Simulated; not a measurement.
A nudged elastic band was laid between two geometries of C$_{2}$H$_{8}$OSi (12 atoms, charge 0, multiplicity 1).

The calculation used RKS PBE-D4/def2-SVP.

* movable images: 7
* climbing image: yes
* spring: 5.0 eV/Å²
* optimiser: quadratic models (default)
* start path: through a guess of the saddle point
* force threshold: 0.05 eV/Å
* iteration limit: 60
* end points: relaxed

First end point:

```xyz
12
Properties=species:S:1:pos:R:3
Si -0.747 -0.029 0.785
C 0.869 -0.877 1.254
O -1.002 -0.017 -0.882
C -0.187 0.714 -1.773
H 0.858 0.326 -1.814
H -1.921 -0.774 1.349
H -0.738 1.390 1.308
H 1.747 -0.342 0.839
H 0.890 -1.921 0.882
H 0.982 -0.903 2.358
H -0.136 1.798 -1.512
H -0.614 0.633 -2.795
```

Last end point:

```xyz
12
Properties=species:S:1:pos:R:3
Si -1.290 0.537 0.018
C 1.678 -1.122 1.160
O -2.290 1.294 -1.153
C -0.961 1.029 -1.721
H 1.447 -0.621 0.199
H -1.650 -0.867 0.387
H -0.865 1.387 1.172
H 2.749 -0.976 1.397
H 1.459 -2.203 1.073
H 1.063 -0.685 1.970
H -0.381 1.943 -1.961
H -0.959 0.283 -2.541
```

**Question.** What changes between the two ends?

**Answer.** Bonds broken: Si1–C2, C4–H5. Bonds formed: Si1–C4, C2–H5. C2H8OSi becomes CH4 + CH4OSi.

**Question.** What energy profile does the band end with?

**Answer.** The run converged. The highest image is number 4 of 0 to 8, 3.73 eV above the first end and 1.95 eV above the last; the last end lies 1.79 eV above the first. Neighbouring images differ by up to 2.4 eV, so the band resolves the path poorly. A vibrational analysis at the climbing image gives one clearly imaginary mode, 1213i cm⁻¹: a first-order saddle point. The orbitals stay closed-shell, which can raise the energy where a bond breaks towards radicals; this wasn't checked here.

| image | path coordinate (Å) | energy (eV) | Si1–C2 (Å) | C4–H5 (Å) | Si1–C4 (Å) |
| --- | --- | --- | --- | --- | --- |
| 0 | 0.00 | 0.00 | 1.88 | 1.12 | 2.72 |
| 1 | 0.78 | 0.02 | 1.88 | 1.12 | 2.71 |
| 2 | 1.56 | 0.18 | 1.89 | 1.11 | 2.54 |
| 3 | 2.33 | 1.29 | 1.97 | 1.18 | 2.25 |
| 4 | 3.11 | 3.73 | 2.22 | 1.73 | 1.99 |
| 5 | 4.04 | 2.42 | 2.77 | 2.24 | 1.84 |
| 6 | 4.96 | 1.87 | 3.26 | 2.67 | 1.83 |
| 7 | 5.89 | 1.79 | 3.56 | 3.22 | 1.83 |
| 8 | 6.81 | 1.79 | 3.59 | 3.49 | 1.84 |

**Question.** What is the geometry of the highest image?

**Answer.** 
```xyz
12
Properties=species:S:1:pos:R:3:forces:R:3
Si -0.919 0.195 0.406 0.01 0.00 -0.02
C 1.029 -0.797 0.787 0.02 0.00 0.01
O -1.672 0.198 -1.089 0.01 0.00 0.01
C -0.324 0.777 -1.406 -0.01 0.01 0.01
H 0.649 0.058 -0.174 -0.02 -0.01 -0.01
H -1.587 -0.883 1.240 0.00 0.00 0.00
H -0.776 1.445 1.222 0.00 0.00 0.00
H 2.080 -0.550 0.520 0.00 0.00 0.00
H 0.826 -1.851 0.525 0.00 0.00 0.00
H 0.922 -0.632 1.877 0.00 -0.01 0.00
H -0.389 1.849 -1.690 0.00 0.00 0.00
H 0.160 0.190 -2.217 0.00 0.00 0.00
```

Run time: 2.7 min on 2 threads of Arm Neoverse V2 (shared host), peak memory 0.13 GiB.
